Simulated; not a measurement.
Species: Hs. Configuration: [Rn] 5f14 6d6 7s2. Method: scalar-relativistic Kohn-Sham, PBE, spin-unpolarised, spherical densities, finite nucleus; Fermi nuclear charge, rms radius 5.97 fm (estimated from 0.836 A^(1/3) + 0.57 fm); computed with a radial shooting solver on a logarithmic mesh with Libxc functionals.

X-ray form factor f0, the Fourier transform of the density (f0(0) = 108):

sin(theta)/lambda (1/angstrom),f0 (electrons)
0.05,106.525
0.1,102.707
0.15,97.739
0.2,92.514
0.25,87.434
0.3,82.618
0.4,73.858
0.5,66.282
0.6,59.851
0.8,49.865
1,42.671
1.25,36.144
1.5,31.153
2,23.313

The run behind this took 0.27 s on one thread (processor not recorded).
